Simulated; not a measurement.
Program: an electronic-structure code.

Input file:

```yaml
crystal:
  periodic: [false, false, false]
  atoms:
    - { symbol: C, position_ang: [-0.772913, 1.374619, 0.071492] }
    - { symbol: C, position_ang: [-0.093907, 0.258645, 0.033556] }
    - { symbol: Si, position_ang: [0.789489, -1.150332, -0.00387] }
    - { symbol: Cl, position_ang: [0.069708, -2.913566, -0.765956] }
    - { symbol: H, position_ang: [-0.746313, 2.094692, -0.743623] }
    - { symbol: H, position_ang: [-1.398382, 1.641624, 0.920716] }
    - { symbol: H, position_ang: [2.152318, -1.305672, 0.487684] }
basis:
  gaussian: { orbitals: def2-SVP }
hamiltonian:
  xc: hf
neb:
  order_check: false
  images: 5
  f_tol: 0.03
  max_iterations: 8
  final_atoms:
    - { symbol: C, position_ang: [-0.20985688, 1.54319853, 0.12578278] }
    - { symbol: C, position_ang: [-1.20785946, 0.89213423, 0.1640609] }
    - { symbol: Si, position_ang: [0.82875505, -1.43941369, -0.98569092] }
    - { symbol: Cl, position_ang: [0.07771096, -2.64946895, 0.56764727] }
    - { symbol: H, position_ang: [0.67820044, 2.13287621, 0.10179346] }
    - { symbol: H, position_ang: [-2.10465403, 0.31656127, 0.2098196] }
    - { symbol: H, position_ang: [1.93770391, -0.79587759, -0.18341409] }
  initial_path: idpp
  optimiser: bfgs
```

Run as:

```bash
$ dft run input.yaml --threads 1 --pin off --max-ram 2048MiB --backend cpu --events-out ev --progress --plain --runs-dir out
```

Q: What does the program answer?

A: The program refused the input.

```
Error: YAML parse error: error: line 29 column 14: unknown variant `bfgs`, expected one of quadratic_models, fire, lbfgs
  --> <input>:29:14
   |
27 |     - { symbol: H, position_ang: [1.93770391, -0.79587759, -0.18341409] }
28 |   initial_path: idpp
29 |   optimiser: bfgs
   |              ^ unknown variant `bfgs`, expected one of quadratic_models, fire, lbfgs
```

The run behind this (7 atoms in its input) lasted 0.03 s of wall time on one thread of Arm Neoverse N1. The host was shared, and the program was a development build.
